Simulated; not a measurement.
Calculated with an electronic-structure code (gas phase, PBE0-D4/def2-TZVP geometries, no zero-point term in ΔE). CBS: MP2 limit from def2 TZ/QZ plus the TZ coupled-cluster correction, frozen cores. Functionals use def2-TZVPP. B3LYP here is the variant with VWN-RPA as its local correlation; programs differ in this. Each species was taken in one conformer, which may not be the lowest.

Reaction (redistribution): `FCN[SiH2][SiH3]` + `C[SiH2]CC=S` → `[SiH3][SiH2]CC=S` + `C[SiH2]NCF`

```json
{"species": "`FCN[SiH2][SiH3]`", "B3LYP energy (Eh)": "-776.66214"}
{"species": "`C[SiH2]CC=S`", "B3LYP energy (Eh)": "-806.92151"}
{"species": "`[SiH3][SiH2]CC=S`", "B3LYP energy (Eh)": "-1058.30132"}
{"species": "`C[SiH2]NCF`", "B3LYP energy (Eh)": "-525.28390"}
```

Task: Work out ΔE.

Result: ΔE = (-1058.30132) + (-525.28390) − (-776.66214) − (-806.92151) = -0.00157 Eh = -0.04 eV. CCSD(T)/CBS gives -0.09 eV.

Largest T1 diagnostic among the species: 0.016.

The D4 term adds −0.03 eV with B3LYP and −0.02 eV with PBE0; it sums over pairs of atoms, weighted by their polarisabilities, and B3LYP, whose exchange is more repulsive, gets the larger term. In def2-TZVPP, CCSD(T) changes the Hartree–Fock value by −0.05 eV (the triples alone add −0.01 eV) and MP2 changes it by −0.06 eV.

Wall times of runs on species here (13 atoms): PBE0-D4/def2-TZVPP single point (4 runs), 3.6 to 6.5 s each; PBE0-D4/def2-TZVP relaxation (4 runs), 29 to 89 s each; PBE0-D4/def2-TZVP vibrational analysis, 3.1 min; CCSD(T)/def2-TZVPP single point (4 runs), 3.2 to 6 min each. They ran on 4 threads of Arm Neoverse V1 or Arm Neoverse V2. The hosts were shared with other jobs. The program was a development build.
